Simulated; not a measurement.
Results of a calculation; reference values are marked as such.
Species: the nobelium ion No60+. Configuration: [Kr] 4d6.

Code: a radial shooting solver on a logarithmic mesh with Libxc functionals. Model: non-relativistic Kohn-Sham, PBE, spin-polarised, spherical densities, point nucleus; open shells are filled with parallel spins first (spin-orbit coupling, left out, can overturn this in heavy ions); relativity is left out, which matters for an element this heavy.

Energy parts (Ry):
total: -59908.4544
kinetic: 59903.4655
electron-nucleus: -130446.1428
Hartree: 11382.8244
exchange-correlation: -748.6014

Orbitals (lengths in bohr, moments of r in powers of bohr; <r^-3> diverges for s and p1/2):
orbital  occ.  eigenvalue (Ry)  <r^-3>
1s up       1        -9395.358       -
1s down     1        -9395.344       -
2s up       1        -1866.966       -
2s down     1        -1866.383       -
2p up       3        -1820.084   38870
2p down     3        -1819.631   38880
3s up       1        -659.4032       -
3s down     1        -659.0780       -
3p up       3        -636.9634    9298
3p down     3        -636.6574    9305
3d up       5        -595.7787    1705
3d down     5        -595.3486    1704
4s up       1        -318.7916       -
4s down     1        -317.7320       -
4p up       3        -308.2686    3147
4p down     3        -307.1852    3134
4d up       5        -289.4750   560.0
4d down     1        -288.3395   559.2

The highest occupied level is 4d down at -3923.1 eV. Spin moment in Bohr magnetons: 4. For comparison, the ionisation energy in NIST's Atomic Spectra Database is 3962 eV (theoretical). In exact Kohn-Sham theory the highest level is minus the ionisation energy, but local and semilocal functionals leave it too shallow, through self-interaction and a potential that decays too fast; potentials with the right tail come closer. The electron density at the nucleus is 7.69e+05 e/bohr^3. Virial ratio -V/T = 2.00008. The spin density at the nucleus is -8.27 e/bohr^3 (1s -1.86, 2s -7.70, 3s -12.57, 4s 13.87). The density falls to 0.001 e/bohr^3 at r = 0.78 bohr.

Cost: the calculation behind this needed 0.12 s (wall time) on one thread (processor not recorded).
